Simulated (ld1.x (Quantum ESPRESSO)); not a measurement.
Building the TM potential for neon (Ne) (PBEsol, scalar-relativistic).

Ne, norm-conserving Troullier–Martins (Kleinman–Bylander form), made with ld1.x (Quantum ESPRESSO) 7.5 (PBEsol, scalar-relativistic). Core [He], reference 2s2 2p6. Waves: 2s (bound): rc 0.45 bohr; 2p (bound): rc 1.15 bohr; 3d channel at -0.05 Ry: rc 1.10 bohr. Local part: the d channel. Core correction: none.

Q: What does a ghost test show?

A: No extra level below or beside the all-electron valence levels (s, p, d, f tested).

Q: Tests: 2s2 2p5; 2s2 2p4; 2s2 2p3; 2s2 2p5.5; 2s1 2p6; 2s2 2p2. Which has the largest error in its energy relative to the reference configuration, and how large is it?

A: 2s2 2p2, with +1457 meV (all-electron minus pseudo) on +227.28 eV.

Time and hardware: the calculation behind this took 2.1 s (wall time) on one thread (processor not recorded).
